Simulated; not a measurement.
Relaxation of CH$_{4}$N$_{2}$SSi (9 atoms, charge 0, multiplicity 1), to a largest force component of 0.02 eV/Å in at most 50 steps.

Theory: RKS CAM-B3LYP-D4/def2-SVP.

```xyz
9
Properties=species:S:1:pos:R:3:forces:R:3
N -1.279 0.212 1.411 -3.34 3.20 1.04
C -0.477 -0.218 0.486 -1.39 2.60 -1.12
N 0.574 -0.859 0.479 3.88 -2.26 0.14
Si 0.059 -0.362 -1.191 -4.26 -4.41 -1.62
S 1.508 0.959 -1.859 0.27 2.69 1.09
H -0.954 0.250 2.343 0.64 -0.34 1.56
H -1.798 1.116 1.192 0.67 -1.94 0.15
H 1.117 1.418 -3.101 1.71 -0.16 -0.19
H 2.432 0.502 -0.952 1.81 0.62 -1.05
```

Q: Where does it end, and by what steps?

A: The run ended unconverged. The force dipped under the threshold on the way, but the program's further checks kept it going. After 49 steps the energy has fallen by 4.286 eV; H8 moved furthest, 2.11 Å. Parted: Si4–S5 (2.07 → 4.71 Å).

```json
{"step": "0", "energy less start (eV)": "0.0000", "largest force component (eV/Å)": "4.410", "accepted": "yes"}
{"step": "2", "energy less start (eV)": "-3.0799", "largest force component (eV/Å)": "1.778", "accepted": "yes"}
{"step": "4", "energy less start (eV)": "-4.0204", "largest force component (eV/Å)": "0.538", "accepted": "yes"}
{"step": "6", "energy less start (eV)": "-4.2078", "largest force component (eV/Å)": "0.251", "accepted": "yes"}
{"step": "8", "energy less start (eV)": "-4.2198", "largest force component (eV/Å)": "0.081", "accepted": "yes"}
{"step": "10", "energy less start (eV)": "-4.2290", "largest force component (eV/Å)": "0.204", "accepted": "yes"}
{"step": "12", "energy less start (eV)": "-4.2371", "largest force component (eV/Å)": "0.276", "accepted": "yes"}
{"step": "14", "energy less start (eV)": "-4.2451", "largest force component (eV/Å)": "0.179", "accepted": "no"}
{"step": "16", "energy less start (eV)": "-4.2513", "largest force component (eV/Å)": "0.117", "accepted": "yes"}
{"step": "18", "energy less start (eV)": "-4.2537", "largest force component (eV/Å)": "0.126", "accepted": "yes"}
{"step": "20", "energy less start (eV)": "-4.2552", "largest force component (eV/Å)": "0.026", "accepted": "yes"}
{"step": "22", "energy less start (eV)": "-4.2555", "largest force component (eV/Å)": "0.149", "accepted": "no"}
{"step": "24", "energy less start (eV)": "-4.2558", "largest force component (eV/Å)": "0.019", "accepted": "yes"}
{"step": "26", "energy less start (eV)": "-4.2562", "largest force component (eV/Å)": "0.024", "accepted": "yes"}
{"step": "28", "energy less start (eV)": "-4.2568", "largest force component (eV/Å)": "0.087", "accepted": "yes"}
{"step": "30", "energy less start (eV)": "-4.2570", "largest force component (eV/Å)": "0.108", "accepted": "yes"}
{"step": "32", "energy less start (eV)": "-4.2585", "largest force component (eV/Å)": "0.216", "accepted": "yes"}
{"step": "34", "energy less start (eV)": "-4.2613", "largest force component (eV/Å)": "0.043", "accepted": "yes"}
{"step": "36", "energy less start (eV)": "-4.2648", "largest force component (eV/Å)": "0.256", "accepted": "yes"}
{"step": "38", "energy less start (eV)": "-4.2700", "largest force component (eV/Å)": "0.221", "accepted": "yes"}
{"step": "40", "energy less start (eV)": "-4.2753", "largest force component (eV/Å)": "0.106", "accepted": "yes"}
{"step": "42", "energy less start (eV)": "-4.2769", "largest force component (eV/Å)": "0.167", "accepted": "yes"}
{"step": "44", "energy less start (eV)": "-4.2787", "largest force component (eV/Å)": "0.135", "accepted": "yes"}
{"step": "46", "energy less start (eV)": "-4.2810", "largest force component (eV/Å)": "0.178", "accepted": "yes"}
{"step": "48", "energy less start (eV)": "-4.2835", "largest force component (eV/Å)": "0.232", "accepted": "yes"}
{"step": "49", "energy less start (eV)": "-4.2858", "largest force component (eV/Å)": "0.234", "accepted": "yes"}
```

```xyz
9
Properties=species:S:1:pos:R:3
N -1.050 0.201 1.676
C -0.980 -0.272 0.434
N -0.047 -0.089 -0.471
Si -1.310 -1.113 -1.152
S 2.278 1.769 -2.159
H -0.307 0.798 2.034
H -1.837 -0.014 2.275
H 2.994 0.673 -2.479
H 1.439 1.064 -1.349
```

The run took 92 s on 2 threads of INTEL(R) XEON(R) PLATINUM 8581C CPU @ 2.30GHz (Emerald Rapids), with other jobs on the host, peak memory 0.26 GiB.
